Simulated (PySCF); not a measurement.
From one molecule to another.

First species: C9H7OP.
SMILES: `O=C(C)c1cc(ccp1)C#C`

Second species: C₇H₅ClNP.
SMILES: `Cc1pc(Cl)ccc1C#N`

Levels: PBE0/pcSseg-1 for dipole moment, HOMO energy, LUMO energy and HOMO–LUMO gap; GFN2-xTB for rotational constant A and rotational constant C. Geometries: GFN2-xTB. Each structure is a single optimised conformer of the isolated species, non-relativistic unless stated; the electronic structure was computed with PySCF and density fitting.

Dipoles, sizes and rotational constants follow the conformer. The torsions of the flexible species, by atom-mapped SMILES:
- `[CH:1]#[C:2][c:3]1[cH:4][cH:5][p:6][c:7]([C:8]([CH3:9])=[O:10])[cH:11]1`: P6–C7–C8–C9 180°

```
             property   column X   column Y
        dipole moment     1.71 D     3.72 D
          HOMO energy   -7.63 eV   -7.05 eV
          LUMO energy   -2.46 eV   -2.56 eV
        HOMO–LUMO gap    5.17 eV    4.49 eV
rotational constant A  2.313 GHz  1.597 GHz
rotational constant C  0.487 GHz  0.498 GHz
```

(1) Which column belongs to which species?

(2) How does each property change from the first species to the second?

Answers

(1) Column X is the second species and column Y the first. The first has 18 atoms and 84 electrons, the second 15 and 86.

(2) dipole moment -2.01 D; HOMO energy -0.58 eV; LUMO energy +0.10 eV; HOMO–LUMO gap +0.68 eV; rotational constant A +0.716 GHz; rotational constant C -0.011 GHz.

On the first: The dipole matches unit charges of opposite sign 0.77 Å apart (1 e·Å = 4.8032 D).

On the second: The dipole equals about 5.7 × 10⁻³⁰ C·m (1 D = 3.33564 × 10⁻³⁰ C·m).

Of two timed runs behind this (PBE0/pcSseg-1 NMR shielding; inputs of 15 to 18 atoms), the shorter needed 45 s of wall time and the longer 63 s, on one thread of Arm Neoverse V1 or Intel Xeon Platinum 8488C. The hosts were shared, so the times are rough.
